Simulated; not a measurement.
Program: an electronic-structure code.

The input (input.yaml):

```yaml
crystal:
  periodic: [false, false, false]
  atoms:
    - { symbol: Ge, position_ang: [0.403312, -0.12405, 0.111042] }
    - { symbol: Ge, position_ang: [0.303234, -0.082634, 2.542955] }
    - { symbol: H, position_ang: [-0.545812, -1.2564, 3.099867] }
    - { symbol: H, position_ang: [1.7294, -0.215201, 3.161487] }
    - { symbol: H, position_ang: [-0.296248, 1.252536, 3.060163] }
    - { symbol: H, position_ang: [1.878662, -0.254095, -0.380969] }
    - { symbol: H, position_ang: [-0.168185, 1.182932, -0.500152] }
    - { symbol: H, position_ang: [-0.379414, -1.331799, -0.469382] }
    - { symbol: "N", position_ang: [-2.635463, 0.175253, 1.180139] }
    - { symbol: H, position_ang: [-3.041626, -0.081926, 0.270146] }
    - { symbol: H, position_ang: [-2.947186, 1.139867, 1.358193] }
    - { symbol: H, position_ang: [-3.126175, -0.404482, 1.874811] }
basis:
  gaussian: { orbitals: def2-SVP }
hamiltonian:
  xc: pbe
neb:
  order_check: false
  images: 4
  f_tol: 0.05
  max_iterations: 8
  climbing: false
  final_atoms:
    - { symbol: Ge, position_ang: [-0.61018543, 0.22302237, -0.85586813] }
    - { symbol: Ge, position_ang: [-0.09789047, -0.19815371, 3.72686661] }
    - { symbol: H, position_ang: [-0.77315261, -0.45880636, 5.09686174] }
    - { symbol: H, position_ang: [0.90854744, -1.33454961, 3.42177968] }
    - { symbol: H, position_ang: [0.64472196, 1.16152046, 3.76381473] }
    - { symbol: H, position_ang: [0.58121389, 0.15920735, 0.15717816] }
    - { symbol: H, position_ang: [-0.59086068, 1.6044057, -1.5588467] }
    - { symbol: H, position_ang: [-0.44830691, -0.92384287, -1.88557683] }
    - { symbol: "N", position_ang: [-2.30756513, 0.03159526, -0.1135676] }
    - { symbol: H, position_ang: [-2.42771913, -0.86809804, 0.36811717] }
    - { symbol: H, position_ang: [-2.52235902, 0.76617942, 0.5716807] }
    - { symbol: H, position_ang: [-1.1819449, -0.16247896, 2.61586048] }
  initial_path: idpp
  relax_end_points: true
```

Run as:

```bash
$ dft run input.yaml --threads 4 --pin off --max-ram 5120MiB --backend cpu --events-out ev --progress --plain --runs-dir out
```

Task: Does this input run?

Result: The program refused the input.

```
Error: invalid value for `basis.gaussian`: such a run doesn't read neb.relax_end_points; remove what it names
```

Time and hardware: the PBE/def2-SVP path search behind this (12 atoms in its input) lasted 0.02 s of wall time on 4 threads of Arm Neoverse V2. The host was shared, so the time is rough. The program was a development build.
